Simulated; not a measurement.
## Nudged elastic band run: BClFH$_{3}$O

input.yaml

```yaml
crystal:
  periodic: [false, false, false]
  atoms:
    - { symbol: B, position_ang: [-0.108507, -0.349969, -0.054554] }
    - { symbol: Cl, position_ang: [0.076221, -0.576406, 1.728578] }
    - { symbol: O, position_ang: [0.942094, -0.4925, -0.862474] }
    - { symbol: H, position_ang: [1.781282, -0.667378, -0.413291] }
    - { symbol: H, position_ang: [-1.200269, -0.140413, -0.493449] }
    - { symbol: F, position_ang: [0.211864, 2.295172, 0.743283] }
    - { symbol: H, position_ang: [0.137815, 1.708296, 1.462706] }
basis:
  gaussian: { orbitals: def2-SVP }
hamiltonian:
  xc: b3lyp
  dispersion: d4
neb:
  order_check: false
  images: 7
  f_tol: 0.03
  max_iterations: 60
  final_atoms:
    - { symbol: B, position_ang: [0.10356921, 0.36749013, -0.46924234] }
    - { symbol: Cl, position_ang: [-0.0348549, 0.07081581, 2.9205768] }
    - { symbol: O, position_ang: [1.32269606, -0.13013428, -0.72777075] }
    - { symbol: H, position_ang: [1.30435028, -1.01653848, -1.10971369] }
    - { symbol: H, position_ang: [-0.93130386, -0.19651746, -0.71873262] }
    - { symbol: F, position_ang: [0.05525342, 1.58527574, 0.08172943] }
    - { symbol: H, position_ang: [0.02078979, 1.09641053, 2.13395217] }
  initial_path:
    images:
      - { positions_ang: [[-0.108507, -0.349969, -0.054554], [0.076221, -0.576406, 1.728578], [0.942094, -0.4925, -0.862474], [1.781282, -0.667378, -0.413291], [-1.200269, -0.140413, -0.493449], [0.211864, 2.295172, 0.743283], [0.137815, 1.708296, 1.462706]] }
      - { positions_ang: [[-0.0816549, -0.2645434, -0.03888005], [0.06154754, -0.42171435, 1.85080433], [1.01006974, -0.37381958, -0.82362904], [1.71542053, -0.74336676, -0.52065602], [-1.15934182, -0.11218458, -0.51455311], [0.17568697, 2.10612999, 0.67822795], [0.11877194, 1.58630069, 1.47948494]] }
      - { positions_ang: [[-0.0548028, -0.17911779, -0.02320611], [0.04687407, -0.2670227, 1.97303065], [1.07804549, -0.25513916, -0.78478409], [1.64955907, -0.81935553, -0.62802104], [-1.11841464, -0.08395617, -0.53565721], [0.13950993, 1.91708797, 0.61317291], [0.09972887, 1.46430538, 1.49626389]] }
      - { positions_ang: [[-0.0279507, -0.09369219, -0.00753216], [0.03220061, -0.11233105, 2.09525698], [1.14602123, -0.13645874, -0.74593913], [1.5836976, -0.89534429, -0.73538606], [-1.07748746, -0.05572775, -0.55676132], [0.1033329, 1.72804596, 0.54811786], [0.08068581, 1.34231007, 1.51304283]] }
      - { positions_ang: [[-0.0010986, -0.00826659, 0.00814178], [0.01752715, 0.0423606, 2.21748331], [1.21399698, -0.01777832, -0.70709418], [1.51783614, -0.97133306, -0.84275108], [-1.03656028, -0.02749934, -0.57786542], [0.06715586, 1.53900395, 0.48306282], [0.06164275, 1.22031476, 1.52982177]] }
      - { positions_ang: [[0.02506835, 0.08567259, -0.11120425], [0.00443164, 0.0494744, 2.39325668], [1.24117175, -0.04586731, -0.71226332], [1.46446467, -0.98263441, -0.90949174], [-1.01024618, -0.06975387, -0.61308222], [0.06418025, 1.5505719, 0.38272947], [0.05142951, 1.1893387, 1.68085437]] }
      - { positions_ang: [[0.05123531, 0.17961177, -0.23055028], [-0.00866388, 0.05658821, 2.56903005], [1.26834652, -0.0739563, -0.71743246], [1.41109321, -0.99393577, -0.97623239], [-0.98393207, -0.1120084, -0.64829902], [0.06120464, 1.56213985, 0.28239612], [0.04121627, 1.15836264, 1.83188697]] }
      - { positions_ang: [[0.07740226, 0.27355095, -0.34989631], [-0.02175939, 0.06370201, 2.74480343], [1.29552129, -0.10204529, -0.7226016], [1.35772174, -1.00523713, -1.04297304], [-0.95761796, -0.15426293, -0.68351582], [0.05822903, 1.57370779, 0.18206278], [0.03100303, 1.12738658, 1.98291957]] }
      - { positions_ang: [[0.10356921, 0.36749013, -0.46924234], [-0.0348549, 0.07081581, 2.9205768], [1.32269606, -0.13013428, -0.72777075], [1.30435028, -1.01653848, -1.10971369], [-0.93130386, -0.19651746, -0.71873262], [0.05525342, 1.58527574, 0.08172943], [0.02078979, 1.09641053, 2.13395217]] }
```

Launched with:

```bash
$ dft run input.yaml --threads 1 --pin off --max-ram 2048MiB --backend cpu --events-out ev --progress --plain --runs-dir out
```

Output, in part (warnings, iteration lines, the closing report on the highest movable image, with atoms numbered from 0):

```
NEB end point (image 0): max|allowed force component| = 2.672e-2 eV/Å (the criterion of neb.relax_end_points is 1.000e-2)
NEB end point (image 8): max|allowed force component| = 2.917e-2 eV/Å (the criterion of neb.relax_end_points is 1.000e-2)
NEB iter   1: max|band force component| = 1.036e1 eV/Å  barrier→ = 2.0689 eV  barrier← = 2.7462 eV  Δτ_max = 0.2000 Å  (229 SCF iters)
NEB iter   2: max|band force component| = 1.891e0 eV/Å  barrier→ = 0.9639 eV  barrier← = 1.6411 eV  Δτ_max = 0.1996 Å  (208 SCF iters)
NEB iter   3: max|band force component| = 1.171e0 eV/Å  barrier→ = 0.7518 eV  barrier← = 1.4290 eV  Δτ_max = 0.1452 Å  (206 SCF iters)
NEB iter   4: max|band force component| = 6.707e-1 eV/Å  barrier→ = 0.7092 eV  barrier← = 1.3865 eV  Δτ_max = 0.0865 Å  (199 SCF iters)
NEB iter   5: max|band force component| = 6.363e-1 eV/Å  barrier→ = 0.6907 eV  barrier← = 1.3680 eV  Δτ_max = 0.0415 Å  (205 SCF iters)
NEB iter   6: max|band force component| = 6.134e-1 eV/Å  barrier→ = 0.6893 eV  barrier← = 1.3666 eV  CI = image 4  Δτ_max = 0.0989 Å  (208 SCF iters)
NEB iter   7: max|band force component| = 3.149e-1 eV/Å  barrier→ = 0.7292 eV  barrier← = 1.4065 eV  CI = image 4  Δτ_max = 0.1653 Å  (202 SCF iters)
NEB iter   8: max|band force component| = 3.629e-1 eV/Å  barrier→ = 0.6856 eV  barrier← = 1.3629 eV  CI = image 4  Δτ_max = 0.0844 Å  (203 SCF iters)
NEB iter   9: max|band force component| = 6.086e-1 eV/Å  barrier→ = 0.6655 eV  barrier← = 1.3428 eV  CI = image 4  Δτ_max = 0.0425 Å  (204 SCF iters)
NEB iter  10: max|band force component| = 3.941e-1 eV/Å  barrier→ = 0.6606 eV  barrier← = 1.3379 eV  CI = image 4  Δτ_max = 0.0424 Å  (204 SCF iters)
NEB iter  11: max|band force component| = 3.907e-1 eV/Å  barrier→ = 0.6588 eV  barrier← = 1.3361 eV  CI = image 4  Δτ_max = 0.0423 Å  (205 SCF iters)
NEB iter  12: max|band force component| = 2.850e-1 eV/Å  barrier→ = 0.6579 eV  barrier← = 1.3351 eV  CI = image 4  Δτ_max = 0.0835 Å  (207 SCF iters)
NEB iter  13: max|band force component| = 3.308e-1 eV/Å  barrier→ = 0.6575 eV  barrier← = 1.3348 eV  CI = image 4  Δτ_max = 0.0827 Å  (195 SCF iters)
NEB iter  14: max|band force component| = 4.768e-1 eV/Å  barrier→ = 0.6574 eV  barrier← = 1.3347 eV  CI = image 4  Δτ_max = 0.1644 Å  (175 SCF iters)
NEB iter  15: max|band force component| = 4.386e-1 eV/Å  barrier→ = 0.6573 eV  barrier← = 1.3346 eV  CI = image 4  Δτ_max = 0.1492 Å  (170 SCF iters)
NEB iter  16: max|band force component| = 4.819e-1 eV/Å  barrier→ = 0.6573 eV  barrier← = 1.3346 eV  CI = image 4  Δτ_max = 0.0764 Å  (160 SCF iters)
NEB iter  17: max|band force component| = 3.810e-1 eV/Å  barrier→ = 0.6573 eV  barrier← = 1.3346 eV  CI = image 4  Δτ_max = 0.0781 Å  (163 SCF iters)
NEB iter  18: max|band force component| = 5.205e-1 eV/Å  barrier→ = 0.6573 eV  barrier← = 1.3346 eV  CI = image 4  Δτ_max = 0.0388 Å  (158 SCF iters)
NEB iter  19: max|band force component| = 4.082e-1 eV/Å  barrier→ = 0.6573 eV  barrier← = 1.3346 eV  CI = image 4  Δτ_max = 0.0385 Å  (157 SCF iters)
NEB iter  20: max|band force component| = 1.598e-1 eV/Å  barrier→ = 0.6573 eV  barrier← = 1.3346 eV  CI = image 4  Δτ_max = 0.0788 Å  (159 SCF iters)
NEB iter  21: max|band force component| = 1.357e-1 eV/Å  barrier→ = 0.6573 eV  barrier← = 1.3346 eV  CI = image 4  Δτ_max = 0.0390 Å  (151 SCF iters)
NEB iter  22: max|band force component| = 1.202e-1 eV/Å  barrier→ = 0.6573 eV  barrier← = 1.3346 eV  CI = image 4  Δτ_max = 0.0388 Å  (156 SCF iters)
NEB iter  23: max|band force component| = 8.396e-2 eV/Å  barrier→ = 0.6573 eV  barrier← = 1.3346 eV  CI = image 4  Δτ_max = 0.0783 Å  (154 SCF iters)
NEB iter  24: max|band force component| = 1.452e-1 eV/Å  barrier→ = 0.6573 eV  barrier← = 1.3346 eV  CI = image 4  Δτ_max = 0.0390 Å  (148 SCF iters)
NEB iter  25: max|band force component| = 1.275e-1 eV/Å  barrier→ = 0.6573 eV  barrier← = 1.3346 eV  CI = image 4  Δτ_max = 0.0389 Å  (140 SCF iters)
NEB iter  26: max|band force component| = 3.477e-1 eV/Å  barrier→ = 0.6573 eV  barrier← = 1.3346 eV  CI = image 4  Δτ_max = 0.0187 Å  (145 SCF iters)
NEB iter  27: max|band force component| = 1.046e-1 eV/Å  barrier→ = 0.6573 eV  barrier← = 1.3346 eV  CI = image 4  Δτ_max = 0.0388 Å  (153 SCF iters)
NEB iter  28: max|band force component| = 1.092e-1 eV/Å  barrier→ = 0.6573 eV  barrier← = 1.3346 eV  CI = image 4  Δτ_max = 0.0196 Å  (143 SCF iters)
NEB iter  29: max|band force component| = 4.500e-2 eV/Å  barrier→ = 0.6573 eV  barrier← = 1.3346 eV  CI = image 4  Δτ_max = 0.0390 Å  (143 SCF iters)
NEB iter  30: max|band force component| = 5.314e-2 eV/Å  barrier→ = 0.6573 eV  barrier← = 1.3346 eV  CI = image 4  Δτ_max = 0.0195 Å  (150 SCF iters)
NEB iter  31: max|band force component| = 5.668e-2 eV/Å  barrier→ = 0.6573 eV  barrier← = 1.3346 eV  CI = image 4  Δτ_max = 0.0097 Å  (153 SCF iters)
NEB iter  32: max|band force component| = 3.215e-2 eV/Å  barrier→ = 0.6573 eV  barrier← = 1.3346 eV  CI = image 4  Δτ_max = 0.0195 Å  (139 SCF iters)
NEB iter  33: max|band force component| = 7.244e-2 eV/Å  barrier→ = 0.6573 eV  barrier← = 1.3346 eV  CI = image 4  Δτ_max = 0.0097 Å  (144 SCF iters)
NEB iter  34: max|band force component| = 6.987e-2 eV/Å  barrier→ = 0.6573 eV  barrier← = 1.3346 eV  CI = image 4  Δτ_max = 0.0049 Å  (134 SCF iters)
NEB iter  35: max|band force component| = 2.656e-2 eV/Å  barrier→ = 0.6573 eV  barrier← = 1.3346 eV  CI = image 4  Δτ_max = 0.0000 Å  (310 SCF iters)
Total energy: -18006.03131477 eV, -661.7094458915 hartree
Atom 0 at     0.099971     0.132798     0.055684 Å, force     0.000008     0.000006    -0.000004 eV/Å
Atom 1 at    -0.040309    -0.139294     2.127992 Å, force    -0.000005     0.000005     0.000002 eV/Å
Atom 2 at     1.324656    -0.161619    -0.429607 Å, force    -0.000001     0.000004    -0.000006 eV/Å
Atom 3 at     1.326665    -0.883251    -1.067879 Å, force    -0.000002    -0.000003     0.000004 eV/Å
Atom 4 at    -0.947469    -0.210418    -0.416081 Å, force     0.000001     0.000001    -0.000001 eV/Å
Atom 5 at     0.066708     1.690116     0.399274 Å, force    -0.000004    -0.000001    -0.000013 eV/Å
Atom 6 at     0.010277     1.348470     1.441417 Å, force     0.000003    -0.000012     0.000018 eV/Å
Dipole moment:    -0.015141    -0.084570    -0.295502 e Å
```

The run converged. The profile has 2 maxima (images 1, 4) with wells between them (image 3): this band takes more than one step, which may be the mechanism or a detour left from its start path. A vibrational analysis at the climbing image gives one clearly imaginary mode, 658i cm⁻¹: a first-order saddle point. The orbitals stay closed-shell, which can raise the energy where a bond breaks towards radicals; this wasn't checked here.

Final band (atoms are numbered from 1 in the order of the input):

| image | path coordinate (Å) | energy (kJ/mol) | B1–Cl2 (Å) | F6–H7 (Å) | B1–F6 (Å) |
| --- | --- | --- | --- | --- | --- |
| 0 | 0.00 | 0.0 | 1.81 | 0.93 | 2.78 |
| 1 | 0.94 | 15.2 | 1.80 | 0.93 | 2.95 |
| 2 | 1.87 | 12.6 | 1.80 | 0.93 | 2.95 |
| 3 | 2.81 | 4.6 | 1.81 | 0.94 | 2.43 |
| 4 | 3.75 | 63.4 | 2.09 | 1.10 | 1.60 |
| 5 | 4.13 | 11.9 | 2.36 | 1.44 | 1.43 |
| 6 | 4.51 | -45.3 | 2.73 | 1.75 | 1.36 |
| 7 | 4.89 | -63.1 | 3.10 | 2.02 | 1.34 |
| 8 | 5.27 | -65.3 | 3.41 | 2.11 | 1.34 |

The run took 4.7 min on 1 thread of Intel(R) Xeon(R) 6975P-C (Granite Rapids) (shared host), peak memory 0.18 GiB.
